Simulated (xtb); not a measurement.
xtb was given this input:
```
$ xtb mol.xyz --gfn 2 --chrg -1 --opt vtight --json

# file mol.xyz
4

C     -0.21949296     0.00678358     0.38975678
Cl    -0.20059260     1.48418718    -0.63526328
Cl    -0.19877321    -1.43376016    -0.65770805
H      0.71064841    -0.01647860     0.96656197
```

Problem. What does this run give for the total energy at the end of the optimisation, HOMO-LUMO gap?

Solution. 
```yaml
total_energy_at_the_end_of_the_optimisation: -11.9178 Eh
HOMO-LUMO gap: 4.92 eV
```
